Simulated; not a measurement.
Isolated molecules relaxed with PBE0-D4/def2-TZVP; ΔE leaves out vibrations. CCSD(T)/CBS is the MP2 limit (def2-TZVPP, def2-QZVPP) plus CCSD(T) − MP2 in def2-TZVPP, frozen cores. Functionals use def2-TZVPP. B3LYP here is the variant with VWN-RPA as its local correlation; programs differ in this. One conformer a species, not always the lowest.

Reaction (ligand exchange at a B–S bond): `BSC(O)OC` + `[CH3][Al]([CH3])[NH2]` → `B[NH][Al]([CH3])[CH3]` + `COC(O)S`

`BSC(O)OC`:

Cartesian coordinates in Å:
```
B -1.177 1.786 1.002
S -1.078 0.045 1.171
C 0.646 -0.356 0.548
O 1.428 -0.841 1.558
O 0.581 -1.293 -0.460
C 0.058 -0.813 -1.679
H -0.265 2.403 0.539
H -2.187 2.309 1.359
H 1.070 0.597 0.213
H 1.139 -1.738 1.762
H 0.151 -1.623 -2.400
H 0.627 0.055 -2.034
H -0.995 -0.532 -1.579
```

`[CH3][Al]([CH3])[NH2]`:

```xyz
12

C     1.010   -1.427    0.688
Al   -0.142    0.036    0.098
C     0.169    1.062   -1.536
N    -1.540    0.467    1.103
H     0.713   -1.834    1.658
H     0.997   -2.252   -0.033
H     2.053   -1.105    0.769
H     0.876    1.878   -1.354
H    -0.748    1.514   -1.925
H     0.600    0.445   -2.330
H    -2.202    1.196    0.891
H    -1.786    0.021    1.972
```

`B[NH][Al]([CH3])[CH3]`:

```xyz
14

B    -1.945    1.476   -0.494
N    -1.276    0.704    0.464
Al    0.254   -0.232    0.188
C     0.979   -1.225    1.702
C     1.060   -0.187   -1.582
H    -2.957    2.063   -0.219
H    -1.492    1.545   -1.605
H    -1.704    0.685    1.380
H     2.023   -0.951    1.890
H     0.979   -2.302    1.497
H     0.423   -1.068    2.630
H     1.346    0.833   -1.859
H     1.953   -0.813   -1.644
H     0.356   -0.527   -2.347
```

`COC(O)S`:

```xyz
11

C    -0.511   -0.114   -1.552
O     0.264   -0.650   -0.497
C    -0.024   -0.092    0.725
O     0.354    1.253    0.697
S     0.812   -1.032    2.036
H    -1.583   -0.215   -1.338
H    -0.269   -0.695   -2.441
H    -0.277    0.940   -1.725
H    -1.099   -0.188    0.954
H     0.290    1.600    1.592
H     2.043   -0.808    1.549
```

(1) Is it downhill or uphill in electronic energy at CCSD(T)/CBS, and by how much? (Best estimate.)

(2) What do these levels give: PBE-D4, r2SCAN-D4, B3LYP, HF/def2-TZVPP, MP2/def2-TZVPP, SCS-MP2/def2-TZVPP, CCSD/def2-TZVPP, CCSD(T)/def2-TZVPP, MP2/def2-QZVPP, SCS-MP2/def2-QZVPP, HF/CBS(def2), MP2/CBS(def2)? (Best estimate.)

Largest T1 diagnostic among the species: 0.014.

Results:

(1) The calculation gave: Downhill: ΔE = -0.22 eV.

(2) Computed: PBE-D4 -0.11, r2SCAN-D4 -0.15, B3LYP -0.24, HF/def2-TZVPP -0.39, MP2/def2-TZVPP -0.23, SCS-MP2/def2-TZVPP -0.28, CCSD/def2-TZVPP -0.29, CCSD(T)/def2-TZVPP -0.25, MP2/def2-QZVPP -0.21, SCS-MP2/def2-QZVPP -0.26, HF/CBS(def2) -0.40, MP2/CBS(def2) -0.20 eV.

From PBE to PBE0 (25 % exact exchange), in def2-TZVPP and without D4, ΔE moves by −0.06 eV. In def2-TZVPP, CCSD(T) changes the Hartree–Fock value by +0.15 eV (the triples alone add +0.04 eV) and MP2 changes it by +0.17 eV.

Wall-clock times of runs on species here (11 to 14 atoms): PBE-D4/def2-TZVPP single point (4 runs), 1.2 to 6 s each on 2 to 4 threads, plus one NVIDIA H100 GPU for one of the runs; PBE0-D4/def2-TZVPP single point (4 runs), 1.5 to 4 s each on 2 to 4 threads, plus one NVIDIA H100 GPU for one of the runs; r2SCAN-D4/def2-TZVPP single point (4 runs), 2 to 6 s each on 2 to 4 threads, plus one NVIDIA H100 GPU for one of the runs; PBE0-D4/def2-TZVP relaxation (4 runs), 16 to 86 s each on 2 to 4 threads, plus one NVIDIA H100 GPU for one of the runs; CCSD(T)/def2-TZVPP single point (4 runs), 14 s to 4 min each on 2 to 4 threads, plus one NVIDIA H100 GPU for one of the runs; PBE0-D4/def2-TZVP vibrational analysis, 1.9 min on 4 threads. They ran on various AMD EPYC, Arm Neoverse and Intel Xeon processors. The hosts and some GPUs were shared with other jobs. The program was a development build.
